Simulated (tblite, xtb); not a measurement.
H2Al2F4, singlet, geometry from GFN2-xTB (such geometries of metal compounds can be far from the true shape). Base run: xtb 6.7.1 with GFN1-xTB.

Geometry (Å):
```xyz
8

Al     1.2690     0.0039     0.0022
Al    -1.2690    -0.0039    -0.0022
H     -0.0037     1.2133     0.0041
F      2.0279     0.0013     1.4463
F      2.0328     0.0111    -1.4394
H      0.0037    -1.2133    -0.0041
F     -2.0328    -0.0111     1.4394
F     -2.0279    -0.0013    -1.4463
```
All else is at xtb's defaults.
Base energy -24.49216 Eh.

Programs used: tblite, xtb; a row that names a program was run with it.

Each row names what was changed in the base input (with any setting that the change needs).

| change | ΔE vs base (kcal/mol) | HOMO-LUMO gap (eV) | G_solv (kcal/mol) | SCF cycles |
|---|---|---|---|---|
| base | 0.000 | 3.30 | - | 8 |
| etemp = 3000 | -0.041 | 3.30 | - | 8 |
| program = tblite; method = gfn1; option = (--efield, 0,0,0.1) | -0.053 | - | - | - |
| alpb = toluene | … | 3.30 | … | 8 |
| program = tblite; method = gfn1; option = --grad | 0.000 | - | - | - |
| program = tblite; method = gfn1; option = (--alpb, water) | … | - | - | - |
| etemp = 10000 | … | … | - | 9 |
| gbsa = thf | -5.09 | 3.34 | -5.11 | 8 |
| program = tblite; method = gfn1; option = (--etemp, 2000) | -0.001 | - | - | - |
| acc = 0.1 | 0.000 | 3.30 | - | 9 |
| gbsa = toluene | -4.65 | 3.26 | -4.68 | 8 |

Q: Fill in the missing entries.

A: 
- alpb = toluene, ΔE vs base (kcal/mol): -3.37
- alpb = toluene, G_solv (kcal/mol): -3.39
- program = tblite; method = gfn1; option = (--alpb, water), ΔE vs base (kcal/mol): -2.11
- etemp = 10000, ΔE vs base (kcal/mol): -17.54
- etemp = 10000, HOMO-LUMO gap (eV): 3.43

ALPB and GBSA are two models with their own fitted parameters for each solvent, which aren't always the measured dielectric constant.
